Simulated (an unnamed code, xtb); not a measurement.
**Ligand exchange: GeH(NH2) + C3H10BN → Ge(NH2)2 + C3H9B**

Gas-phase species: GeH(NH2), singlet; C3H10BN `CC(C)BN`, singlet; Ge(NH2)2, singlet; C3H9B `BC(C)C`, singlet. The partners trade H for NH2: Ge–H and B–NH2 bonds give way to Ge–NH2 and B–H.

Shapes, held fixed at every level: PBE0-D4/def2-TZVP. Flexible molecules stand in one conformer, not always the lowest. Programs: unnamed code, xtb 6.7.1. The zero-point and thermal change to 298 K, harmonic and unscaled (PBE0-D4/def2-TZVP), is -5.4 kJ/mol.

Estimate ΔH(298 K) of this reaction.

The highest level, CCSD(T)/def2-TZVPP, gives ΔH(298 K) = +80.8 kJ/mol; the levels span +76.4 to +154.8. GFN0-xTB strays far from the other rows. The column of differences is taken from that level and isn't an error. No measured value is set beside it here. Relativity is left out for Ge. Outer-core shells of Ge are correlated, in sets that cover them unevenly. Core time is wall time times threads, on shared x86 and Arm servers, and rough.

| level | kind | ΔH(298 K) (kJ/mol) | less CCSD(T)/def2-TZVPP | core time (sum over the molecules) |
| --- | --- | --- | --- | --- |
| GFN0-xTB | semi-empirical | +154.8 | +74.0 | – |
| PBE-D4/def2-TZVPP | GGA | +84.7 | +3.9 | 30 s |
| PBE0-D4/def2-TZVPP | global hybrid | +83.0 | +2.2 | 30 s |
| r2SCAN0-D4/def2-TZVPP | global hybrid | +79.4 | -1.4 | 45 s |
| wB97M-V/def2-TZVPP | range-separated hybrid | +80.1 | -0.7 | 2.2 min |
| wB97X-V/def2-TZVPP | range-separated hybrid | +76.4 | -4.4 | 84 s |
| CCSD(T)/def2-SVP | coupled cluster or CI | +106.5 | +25.7 | – |
| CCSD(T)/def2-TZVPP | coupled cluster or CI | +80.8 | 0.0 | – |

Run times: 48 timed runs behind this, on 1 to 4 threads of various AMD EPYC, Arm Neoverse and Intel Xeon processors (where recorded). Among them: CCSD(T)/def2-TZVPP single point in the unnamed code (4 runs, 5 to 15 atoms), 7.5 s to 14 min each on 2 to 4 threads. Each time covers all that its run computed. Some hosts were shared with other jobs. The unnamed code was a development build.
